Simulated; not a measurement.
A search over several starts for the lowest SCF solution of C₂H₆AlN⁺, that is Al(NCMe)H3 with one electron fewer at the given spin, in a small basis.

```yaml
crystal:
  periodic: [false, false, false]
  atoms:
    - {symbol: Al, position_ang: [0.000693, 0.006557, -2.401962]}
    - {symbol: N, position_ang: [-0.008499, 0.002130, -0.381813]}
    - {symbol: C, position_ang: [-0.005647, -0.001419, 0.775558]}
    - {symbol: C, position_ang: [0.000046, -0.006133, 2.220086]}
    - {symbol: H, position_ang: [-1.032663, -0.041193, 2.597950]}
    - {symbol: H, position_ang: [0.489688, 0.905252, 2.594464]}
    - {symbol: H, position_ang: [0.548179, -0.886272, 2.588137]}
    - {symbol: H, position_ang: [1.584741, 0.007857, -2.652591]}
    - {symbol: H, position_ang: [-0.789010, 1.376723, -2.667362]}
    - {symbol: H, position_ang: [-0.787525, -1.363501, -2.672458]}
basis:
  gaussian: {orbitals: def2-SVP}
total_charge: 1
magnetization: {spin_polarized: true, initial_magnetization: 1}
hamiltonian: {xc: pbe0, dispersion: d4}
output: {orbitals: {seedname: orbitals}}
```

```sh
$ dft run in.yaml --threads 4 --pin off --events-out ev --progress --plain --max-ram 3916MiB
```

It prints (some lines left out):

```
Functional definition: PBE0
906 factors; integrals over basis functions are off by at most 1.1e-3 eV
mean field evaluation 1: about -10227.7087 eV, gradient 4.2e1 eV
mean field evaluation 2: about -10214.0411 eV, gradient 5.9e1 eV
mean field evaluation 4: about -10235.9254 eV, gradient 5.0e0 eV
mean field evaluation 8: about -10236.3131 eV, gradient 7.9e-1 eV
mean field evaluation 16: about -10236.3380 eV, gradient 1.8e-1 eV
mean field evaluation 32: about -10236.3312 eV, gradient 4.6e-1 eV
mean field evaluation 64: about -10236.3123 eV, gradient 3.3e-1 eV
mean field -10236.34131230 eV, -376.1786047858 hartree, gradient 1.0e-5 eV, S^2 0.762960; 6 other end points of the search recorded, 0 dependent functions left out
reference -10236.34134500 eV, -376.1786059872 hartree; 19, 18 occupied and 71, 72 virtual orbitals, 906 factors
Total energy: -10236.44921873 eV, -376.1825702740 hartree
```

Run time 10 s (4 threads of Arm Neoverse N1 on a shared host).
